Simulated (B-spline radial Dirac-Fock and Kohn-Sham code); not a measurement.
# Auger decay of the 1s hole in Lr³⁺

System: the Lr³⁺ ion, configuration [Rn] 5f14, inside a Watson sphere of charge -3 and radius 1.8 Å (a model of the Madelung potential; inside it an electron's potential energy is raised by 24.0 eV).

Level of theory: one-electron (LDA, Dirac) transition rates at Dirac-Fock energies; a radial atomic solver. Kinetic energies are configuration averages from the vacuum level; the two-hole energies are estimated from single-hole states. The rates lack the Breit term, which in heavy atoms raises K-L1L1 and K-L1L2.

```
transition  kinetic energy (eV)  width (meV)  share (%)
    K-L1L1              92377.7          301       11.6
    K-L1L2              93365.6          528       20.3
    K-L1L3             100176.1          192        7.4
    K-L2L3             101088.1          398       15.3
    K-L3L3             107883.1          105        4.0
    K-L1M1             114776.3          126        4.8
    K-L1M2             115204.5          126        4.9
    K-L2M1             115748.6         88.3        3.4
    K-L2M3             117825.5         88.2        3.4
    K-L3M2             122940.3         71.3        2.7
```

The listed channels hold 78 % of the non-radiative rate. Summed by principal shells, of 2.60 eV in all: KLL 59.6 %, KLM 26.0 %, KLN 7.1 %, KMM 2.7 %, KLO 1.9 %, KMN 1.5 %.

Values without a named source are computed, but for edge energies of neutral atoms, which are taken from tables.
